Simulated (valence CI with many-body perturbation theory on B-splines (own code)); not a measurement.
Values are calculated unless marked as measured or tabulated.
# From CI to CI+MBPT in Md LXXX

Method: relativistic CI+MBPT: four valence electrons over a frozen Dirac-Fock core [Ar], radial functions for each j: 9 s, 9 p, 10 d, 8 f, 5 g, 3 h, 1 i, with the one-electron correlation potential Σ1 (screened to all orders), the two-electron term Σ2, the three-electron term Σ3, Breit, model QED; selected single and double excitations, second order for the rest (own B-spline code, finite nucleus).

No measured spectrum was set against this ion. As an estimate, large intervals hold to a few tenths of a per cent, small ones and those within an open d or f shell to about a per cent. Only levels of the ground parity were solved; by the run's estimate the other parity begins above the list, which can be wrong where configurations are misplaced.

Each rung adds one term. CI alone is the Dirac-Coulomb CI over the frozen core; QED comes last and gives the full result, which names the levels. Energies are above (3d3/2^4) J=0 on the same rung, in cm⁻¹.

Levels are named by their leading jj configuration (3d3/2^4 stands for four electrons in 3d with j = 3/2), which in mixed levels can hold well under half, so a name can repeat and another be missing.

```tsv
Level	CI alone	Σ1	Σ2	Σ3	Breit	QED	Full
(3d3/2^3 3d5/2) J=1	2447450	+5796	+7871	+1233	-47287	+5841	2420900
(3d3/2^3 3d5/2) J=4	2607900	+5833	+7856	-42	-86907	+5847	2540490
(3d3/2^3 3d5/2) J=2	2657650	+5862	+4674	+1510	-64232	+5865	2611330
(3d3/2^3 3d5/2) J=3	2693870	+5865	+5096	+623	-66760	+5858	2644550
```

The middle columns are the shifts that each term adds.

Question: How does the ionisation energy move along the ladder, and which term matters most?

Answer: CI alone 10933, + Σ1 10936, + Σ2 10946, + Σ3 10946, + Breit 10930, + QED 10930 eV. The largest step is Breit, -16 eV. NIST lists 10930 ± 140 eV (theoretical).

The run behind this took 44 s (wall time) on one thread of Arm Neoverse V1. The host was shared with other jobs.
